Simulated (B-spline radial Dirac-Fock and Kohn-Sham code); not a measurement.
Calculated with a radial finite-basis atomic code, using Dirac-Fock (average of configuration) total-energy differences with a finite nucleus, the Breit interaction including its frequency dependence, and self-energy and vacuum-polarisation corrections. Correlation and solid-state effects are left out.

Question: An atom or ion in its tabulated ground configuration has these computed binding energies (the last is its least bound level). Which is it?

| level | binding energy (eV) |
| --- | --- |
| K | 40323.2 |
| L2 | 7256.5 |
| L3 | 6844.7 |
| M1 | 2573.3 |
| M2 | 2419.4 |
| M3 | 2329.8 |
| M4,5 | 2077.9 |

Answer: La³²⁺: Z = 57 with 25 electrons, [Ar] 3d7. The hydrogen-like estimate √(E/Ry) = 54.4 for the K level lies 2.6 below Z (screening lowers it, relativity raises it); the outermost level, at 2077.9 eV, fixes the charge.

Question: An atom or ion in its tabulated ground configuration has these computed binding energies (the last is its least bound level). Which is it?

| level | binding energy (eV) |
| --- | --- |
| L1 | 33175.2 |
| L3 | 25791.7 |
| M2 | 11044.2 |
| M3 | 9463.0 |
| M4 | 8825.5 |
| N2 | 5215.9 |
| N4,5 | 4349.5 |

Answer: No⁶⁴⁺: Z = 102 with 38 electrons, [Kr] 4d2.

Question: An atom or ion in its tabulated ground configuration has these computed binding energies (the last is its least bound level). Which is it?

| level | binding energy (eV) |
| --- | --- |
| 2s | 28213.6 |
| 2p1/2 | 27344.3 |
| 3p1/2 | 9472.9 |
| 3d3/2 | 7750.4 |
| 3d5/2 | 7523.7 |
| 4s | 4724.2 |
| 4p | 4287.7 |

Answer: Cm⁶¹⁺: Z = 96 with 35 electrons, [Ar] 3d10 4s2 4p5.

Question: An atom or ion in its tabulated ground configuration has these computed binding energies (the last is its least bound level). Which is it?

| level | binding energy (eV) |
| --- | --- |
| 1s | 43231.6 |
| 2s | 9201.2 |
| 2p3/2 | 8386.7 |
| 3s | 3601.7 |
| 3p | 3403.4 |

Answer: Ce⁴³⁺: Z = 58 with 15 electrons, [Ne] 3s2 3p3. The hydrogen-like estimate √(E/Ry) = 56.4 for the K level lies 1.6 below Z (screening lowers it, relativity raises it); the outermost level, at 3403.4 eV, fixes the charge.

Question: Identify the element and charge state from the binding energies below (tabulated ground configuration; the least bound level is included).

```csv
level,binding energy (eV)
K,109553.5
L1,26312.1
"L2,3",23753.1
```

Answer: Fr⁷⁸⁺: Z = 87 with 9 electrons, [He] 2s2 2p5. The hydrogen-like estimate √(E/Ry) = 89.7 for the K level lies 2.7 above Z (screening lowers it, relativity raises it); the outermost level, at 23753.1 eV, fixes the charge.
